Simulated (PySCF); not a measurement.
Isomers of C3H4O. Gas-phase values, no solvent. One relaxed conformer stands for each flexible species; it need not be the lowest. Strings in code marks are SMILES. Quantity: electronic energy of isomers of C3H4O relative to `CC=C=O`. Level 1: PBE-D3(BJ)/def2-TZVP // M06-2X/def2-TZVP (PySCF). Level 2: B3LYP-D3(BJ)/def2-TZVP // M06-2X/def2-TZVP (PySCF). B3LYP has the VWN-RPA correlation part, as in Gaussian.

| case | level 1 (kcal/mol) | level 2 (kcal/mol) |
|---|---|---|
| `O=C1CC1` | 19.3 | 22.2 |
| `C=C=CO` (C–C–O–H torsion 0°) | 25.9 | 25.5 |
| `C=C1CO1` | 29.5 | 32.5 |
| `CC#CO` | 33.6 | 32.6 |
| `OC1=CC1` (H–O–C–C torsion 180°) | 43.1 | 46.6 |
| `C#COC` | 47.2 | withheld |
| `CC1=CO1` | 68.5 | 71.5 |

Fit level 2 = a + b·x to the 6 complete rows by least squares, with x = level 1 in kcal/mol. Give a, b and the rms residual, and predict the withheld value.

Means of the 6 rows: x̄ = 36.65, ȳ = 38.483 kcal/mol. Σ(x − x̄)² = 1533 and Σ(x − x̄)(y − ȳ) = 1586.7, so b = 1.035 and a = ȳ − b·x̄ = 0.55 kcal/mol. The rms residual is 1.72 kcal/mol. At x = 47.2 the line gives 49.4 kcal/mol. The run for `C#COC` gave 44.7 kcal/mol, so the line is off by 4.7 kcal/mol, more than twice the rms residual.

Codes: PySCF.
